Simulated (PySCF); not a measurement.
Isomers of C2H10N2OSi, one GFN2-xTB conformer each. Single-point energies are computed at PBE0/pcSseg-1 (PySCF, gas phase, no added dispersion term), electronic only.

Question: Rank them by PBE0/pcSseg-1 energy, lowest first (kcal/mol).
A. `[CH3:1][CH2:2][Si:3]([NH2:4])([NH2:5])[OH:6]` with C1–C2–Si3–N4 59°, C2–Si3–N4–H -46° and -178°, C2–Si3–N5–H 173° and -54°, C2–Si3–O6–H -67°
B. `[CH3:1][CH2:2][O:3][SiH:4]([NH2:5])[NH2:6]` with C1–C2–O3–Si4 157°, C2–O3–Si4–N5 65°, O3–Si4–N5–H 172° and -52°, O3–Si4–N6–H -28° and -163°

Answer: A (0.0), B (20.7).

As drawn, the lower has an O–H bond and an Si–C bond, which the higher lacks. GFN2-xTB itself gives, in the same order: 5.9, 0.0. GFN2-xTB puts CCO[SiH](N)N lowest instead.

Question: Which frontier levels, dipoles and rotational constants go with these structures?

Answer: 
| SMILES | HOMO (eV, PBE0/pcSseg-1) | LUMO (eV) | dipole (D) | A, B, C (MHz) |
| --- | --- | --- | --- | --- |
| CC[Si](N)(N)O | -7.14 | 0.99 | 0.63 | 3509, 2018, 1948 |
| CCO[SiH](N)N | -7.16 | 1.26 | 1.92 | 5276, 1594, 1312 |

Time and hardware: of two timed runs behind this (PBE0/pcSseg-1 NMR shielding; inputs of 16 atoms), the shorter took 18 s of wall time and the longer 44 s, on one thread of Arm Neoverse N1 or Arm Neoverse V1. The hosts were shared, so the times are rough.
